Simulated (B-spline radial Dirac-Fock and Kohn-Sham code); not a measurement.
The computed values come from an atomic code on a B-spline grid: relaxed Dirac-Fock hole states (ΔSCF) with Breit and QED corrections and a finite nucleus. Free neutral atoms.

Question: Order these X-ray lines by photon energy, lowest first.
A. Fm Lη
B. No Lβ7
C. Th Lγ5
D. Fm Lγ1
E. Fr Lη
F. Rh Kβ3

Answer: E (13246.0 eV), C (18356.4 eV), A (19426.3 eV), B (21356.5 eV), F (22695.1 eV), D (25569.7 eV).
